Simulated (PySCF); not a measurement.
**Two-component Hartree-Fock for Po(74+) (polonium, charge +74)**

Start: [Ne]. Calculated with PySCF 2.14 in an even-tempered Gaussian basis (16 s from 64 bohr⁻², ratio 2.4; 13 p from 83 bohr⁻², ratio 2.4; 5 d from 290 bohr⁻², ratio 2.6; 4 f from 430 bohr⁻², ratio 2.6): generalised Hartree-Fock with the X2C-1e Hamiltonian and a Gaussian nucleus; one run each with spin-orbit coupling (SO) switched off, then screened by Boettger's factors.

| spinor shell | electrons | ε, spin-free (eV) | ε, screened SO (eV) | weight of nominal j (screened SO) | rms radius, screened SO (bohr) |
| --- | --- | --- | --- | --- | --- |
| 1s1/2 | 2 | -100877.6 | -100844.4 | 1.000 | 0.0175 |
| 2s1/2 | 2 | -23829.1 | -23820.9 | 1.000 | 0.0694 |
| 2p1/2 | 2 | -21388.9 | -23236.4 | 1.000 | 0.0585 |
| 2p3/2 | 4 | -21388.9 | -20695.0 | 1.000 | 0.0665 |

| quantity | spin-free | screened SO |
| --- | --- | --- |
| E (hartree) | -14680.57203 | -14715.67036 |
| M_J | 0 | 0 |
| ⟨J²⟩ | 0.000 | 0.000 |
| ⟨L²⟩ | 0.000 | 0.062 |
| ⟨S²⟩ | 0.000 | 0.062 |

Breit and QED terms are absent; they matter most for the inner s and p1/2 levels.

Densities and radii are taken from the X2C orbitals without a picture-change correction, which distorts them close to the nucleus.

Without spin-orbit coupling the j labels of p, d and f shells carry no meaning; the spin-free column gives the mean over the occupied spinors of each nl shell.
